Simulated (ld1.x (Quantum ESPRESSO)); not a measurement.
Scattering properties, RRKJ potential for technetium (Tc)

```json
{
 "Element": "technetium (Tc)",
 "Generator": "ld1.x (Quantum ESPRESSO) 7.5",
 "Type": "norm-conserving RRKJ (Kleinman–Bylander form)",
 "Functional": "PBEsol",
 "Relativity": "scalar-relativistic",
 "Frozen core": "[Kr]",
 "Valence charge": "7",
 "Reference configuration": "4d5 5s1.5 5p0 (charge +0.5)",
 "Partial waves": "5p (bound, empty): rc 2.70 bohr; 4d (bound): rc 1.25 bohr; 5s (bound): rc 2.95 bohr",
 "Local potential": "the s channel",
 "Core correction": "a·sin(br)/r model core inside 1.15 bohr",
 "rho0": "0.001"
}
```

The phase is arctan(r·u′/u) with u = r·R(r), unwrapped; energies in Ry, scanned from -3 to 5 Ry. A pole is an energy at which the radial function vanishes at the test radius. The pseudo phase is shifted by a multiple of π to meet the all-electron one at the reference energy, and phase errors are pseudo minus all-electron; the curves can meet again beyond the range given. Levels narrower than the energy grid can be missing from the lists of poles.

```
channel  radius (bohr)  reference energy (Ry)  poles, all-electron  poles, pseudo  unbroken range about the reference energy with phases within 0.05 rad  phase error 1 Ry above the reference energy (rad)
      s           3.18                  -0.60                 0.56     0.50, 4.15                                                              below 1.4                                             -0.010
      p           3.18                  -0.29                 1.46           1.32                                                              below 2.2                                             -0.014
      d           3.18                  -0.75          -0.60, 3.20    -0.60, 4.15                                                              below 0.4                                             +0.036
```

Phases in the s channel:

```tsv
E (Ry)	all-electron	pseudo
-3.00	1.349	1.347
-2.76	1.333	1.332
-2.52	1.315	1.313
-2.28	1.291	1.289
-2.04	1.260	1.258
-1.80	1.216	1.214
-1.56	1.151	1.148
-1.32	1.041	1.037
-1.08	0.822	0.817
-0.84	0.288	0.284
-0.60	-0.624	-0.624
-0.36	-1.136	-1.138
-0.12	-1.349	-1.353
0.12	-1.460	-1.466
0.36	-1.529	-1.539
0.60	-1.579	-1.593
0.84	-1.619	-1.639
1.08	-1.655	-1.684
1.32	-1.690	-1.733
1.56	-1.727	-1.797
1.80	-1.770	-1.894
2.04	-1.824	-2.080
2.28	-1.899	-2.583
2.52	-2.016	-3.687
2.76	-2.231	-4.252
3.00	-2.687	-4.453
3.24	-3.461	-4.551
3.48	-4.016	-4.612
3.72	-4.273	-4.655
3.96	-4.407	-4.689
4.20	-4.486	-4.718
4.44	-4.540	-4.746
4.68	-4.578	-4.774
4.92	-4.608	-4.805
```

The calculation behind this took 1.4 s on one thread (processor not recorded).
